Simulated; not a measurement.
Values are calculated unless marked as measured or tabulated.
Mean orbital radii <r> (bohr) of the dubnium ion Db+, [Rn] 5f14 6d2 7s2, at several levels of relativity; Dirac values are averaged over j with weights 2j + 1. Spin-unpolarised spherical Kohn-Sham, PBE, point nucleus unless stated (finite: rms radius 5.9599 fm), a radial shooting solver on a logarithmic mesh with Libxc functionals. A level marked "c x" has the speed of light scaled by that factor and shares open shells by 2j + 1; other Dirac levels either fill j = l - 1/2 first or share by 2j + 1.

[
 {"shell": "4s", "non-rel.": "0.3079", "scalar-rel., finite nucleus": "0.2572", "Dirac, low j first": "0.2564", "Dirac, c x 1.5": "0.2873", "change of magnitude, last against first (%)": "-6.67"},
 {"shell": "4p", "non-rel.": "0.3053", "scalar-rel., finite nucleus": "0.2835", "Dirac, low j first": "0.2801", "Dirac, c x 1.5": "0.2948", "change of magnitude, last against first (%)": "-3.44"},
 {"shell": "4d", "non-rel.": "0.2974", "scalar-rel., finite nucleus": "0.2927", "Dirac, low j first": "0.2929", "Dirac, c x 1.5": "0.2951", "change of magnitude, last against first (%)": "-0.76"},
 {"shell": "4f", "non-rel.": "0.2769", "scalar-rel., finite nucleus": "0.2805", "Dirac, low j first": "0.2812", "Dirac, c x 1.5": "0.2784", "change of magnitude, last against first (%)": "+0.54"},
 {"shell": "5s", "non-rel.": "0.6137", "scalar-rel., finite nucleus": "0.5155", "Dirac, low j first": "0.5151", "Dirac, c x 1.5": "0.5739", "change of magnitude, last against first (%)": "-6.48"},
 {"shell": "5p", "non-rel.": "0.6321", "scalar-rel., finite nucleus": "0.5895", "Dirac, low j first": "0.5841", "Dirac, c x 1.5": "0.6118", "change of magnitude, last against first (%)": "-3.21"},
 {"shell": "5d", "non-rel.": "0.6796", "scalar-rel., finite nucleus": "0.6746", "Dirac, low j first": "0.6764", "Dirac, c x 1.5": "0.6773", "change of magnitude, last against first (%)": "-0.34"},
 {"shell": "6s", "non-rel.": "1.362", "scalar-rel., finite nucleus": "1.109", "Dirac, low j first": "1.110", "Dirac, c x 1.5": "1.261", "change of magnitude, last against first (%)": "-7.37"},
 {"shell": "5f", "non-rel.": "0.8459", "scalar-rel., finite nucleus": "0.8976", "Dirac, low j first": "0.9034", "Dirac, c x 1.5": "0.8667", "change of magnitude, last against first (%)": "+2.46"},
 {"shell": "6p", "non-rel.": "1.510", "scalar-rel., finite nucleus": "1.407", "Dirac, low j first": "1.397", "Dirac, c x 1.5": "1.462", "change of magnitude, last against first (%)": "-3.16"},
 {"shell": "6d", "non-rel.": "2.130", "scalar-rel., finite nucleus": "2.288", "Dirac, low j first": "2.319", "Dirac, c x 1.5": "2.193", "change of magnitude, last against first (%)": "+2.95"},
 {"shell": "7s", "non-rel.": "3.504", "scalar-rel., finite nucleus": "2.902", "Dirac, low j first": "2.913", "Dirac, c x 1.5": "3.275", "change of magnitude, last against first (%)": "-6.54"}
]

Run times: 4 timed runs behind this took 0.17 to 0.39 s of wall time each, on one thread (processor not recorded).
